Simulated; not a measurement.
The numbers below are computed, except where a source is named.
The cerium ion Ce4+, configuration [Xe]. Level of theory: Dirac Kohn-Sham, LDA (Slater exchange, VWN5 correlation), spin-unpolarised, spherical densities, finite nucleus; Fermi nuclear charge, rms radius 4.8771 fm (a radial shooting solver on a logarithmic mesh with Libxc functionals).

Spin-orbit splittings of the eigenvalues, e(l+1/2) - e(l-1/2), with zeta = 2 splitting/(2l+1) and mean radii in bohr:

shell  occ.  splitting (eV)  zeta (eV)  <r> j=l-1/2  <r> j=l+1/2
2p        6           445.9      297.3      0.08799      0.09419
3p        6           87.57      58.38       0.2683       0.2805
3d       10           18.82      7.527       0.2515       0.2553
4p        6           19.15      12.77       0.6535       0.6806
4d       10           3.389      1.356       0.7319       0.7413
5p        6           3.300      2.200        1.597        1.661

Run time: the calculation behind this took 0.11 s of wall time on one thread (processor not recorded).
